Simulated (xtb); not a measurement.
Br3Sb, charge +2, singlet, geometry from GFN2-xTB of the parent state (a state made from the parent by changing its charge); GFN0-xTB (xtb).

xtb was given this input:
```
$ xtb mol.xyz --gfn 0 --chrg 2 --uhf 0 --json

# file mol.xyz
4

Sb    -0.00424655    -0.01061037     0.90041461
Br     0.54273096    -2.14698769    -0.46015488
Br     1.59562012     1.54932591    -0.41163234
Br    -2.13216325     0.61312260    -0.44024549
```

It wrote (shortened):

```
   ID    Z sym.   atoms
    1   51 Sb     1
    2   35 Br     2-4

           -------------------------------------------------
          |                Calculation Setup                |
           -------------------------------------------------

           -------------------------------------------------
          |                 G F N 0 - x T B                 |
           -------------------------------------------------

          ...................................................
          :                      SETUP                      :
          :.................................................:
          :  # basis functions                  40          :
          :  # atomic orbitals                  36          :
          :  # shells                           12          :
          :  # electrons                        24          :
          :  electronic temp.          300.0000000     K    :
          :  accuracy                    1.0000000          :
          :  -> integral cutoff          0.2500000E+02      :
          :  -> integral neglect         0.1000000E-07      :
          ...................................................

         :::::::::::::::::::::::::::::::::::::::::::::::::::::
         ::                     SUMMARY                     ::
         :::::::::::::::::::::::::::::::::::::::::::::::::::::
         :: total energy              -9.641209913453 Eh    ::
         :: gradient norm              0.043314594601 Eh/a0 ::
         :: HOMO-LUMO gap              0.183156920040 eV    ::
         ::.................................................::
         :: H0 energy                -12.812379103580 Eh    ::
         :: repulsion energy           0.004370814192 Eh    ::
         :: electrostat energy         3.168209752522 Eh    ::
         :: -> Gsolv                   0.000000000000 Eh    ::
         ::    -> Gsasa                0.000000000000 Eh    ::
         ::    -> Gshift               0.000000000000 Eh    ::
         :: dispersion energy         -0.001411376587 Eh    ::
         :: short-range corr.          0.000000000000 Eh    ::
         :: add. restraining           0.000000000000 Eh    ::
         :: total charge               2.000000000000 e     ::
         :::::::::::::::::::::::::::::::::::::::::::::::::::::

           -------------------------------------------------
          |                Property Printout                |
           -------------------------------------------------

    * Orbital Energies and Occupations

         #    Occupation            Energy/Eh            Energy/eV
      -------------------------------------------------------------
         1        2.0000           -0.7342750             -19.9806
         2        2.0000           -0.7305752             -19.8800
         3        2.0000           -0.7305752             -19.8800
         4        2.0000           -0.6787823             -18.4706
         5        2.0000           -0.4614695             -12.5572
         6        2.0000           -0.4614695             -12.5572
         7        2.0000           -0.4510251             -12.2730
         8        2.0000           -0.4365738             -11.8798
         9        2.0000           -0.4365738             -11.8798
        10        1.9734           -0.4283550             -11.6561
        11        1.9734           -0.4283550             -11.6561
        12        1.9645           -0.4280748             -11.6485 (HOMO)
        13        0.0886           -0.4213439             -11.4654 (LUMO)
        14                         -0.2606656              -7.0931
        15                         -0.2606656              -7.0931
        16                         -0.2341055              -6.3703
        17                         -0.0389923              -1.0610
        18                         -0.0389923              -1.0610
        19                         -0.0367776              -1.0008
        20                         -0.0346302              -0.9423
        21                         -0.0346302              -0.9423
        22                         -0.0318847              -0.8676
        23                         -0.0316388              -0.8609
       ...                                ...                  ...
        36                          0.8615854              23.4449
      -------------------------------------------------------------
                  HL-Gap            0.0067309 Eh            0.1832 eV
             Fermi-level            0.0000000 Eh            0.0000 eV

     #   Z          covCN         q      C6AA      α(0)
     1  51 Sb       2.503     1.277   340.253    34.869
     2  35 Br       0.839     0.241   174.155    21.291
     3  35 Br       0.839     0.241   174.155    21.291
     4  35 Br       0.839     0.241   174.155    21.291

 Mol. C6AA /au·bohr⁶  :       3353.985271
 Mol. C8AA /au·bohr⁸  :     254757.581823
 Mol. α(0) /au        :         98.741629

Wiberg/Mayer (AO) data.
largest (>0.10) Wiberg bond orders for each atom

 ---------------------------------------------------------------------------
     #   Z sym  total        # sym  WBO       # sym  WBO       # sym  WBO
 ---------------------------------------------------------------------------
     1  51 Sb   2.781 --     3 Br   0.927     2 Br   0.927     4 Br   0.927
     2  35 Br   1.485 --     1 Sb   0.927     3 Br   0.279     4 Br   0.279
     3  35 Br   1.485 --     1 Sb   0.927     2 Br   0.279     4 Br   0.279
     4  35 Br   1.485 --     1 Sb   0.927     3 Br   0.279     2 Br   0.279
 ---------------------------------------------------------------------------

Topologies differ in total number of bonds
Writing topology from bond orders to xtbtopo.mol

 dipole moment from electron density (au)
     X       Y       Z
  -0.0128  -0.0321   2.7238  total (Debye):    6.924

           -------------------------------------------------
          | TOTAL ENERGY               -9.641209913453 Eh   |
          | GRADIENT NORM               0.043314594601 Eh/α |
          | HOMO-LUMO GAP               0.183156920040 eV   |
           -------------------------------------------------

normal termination of xtb
```
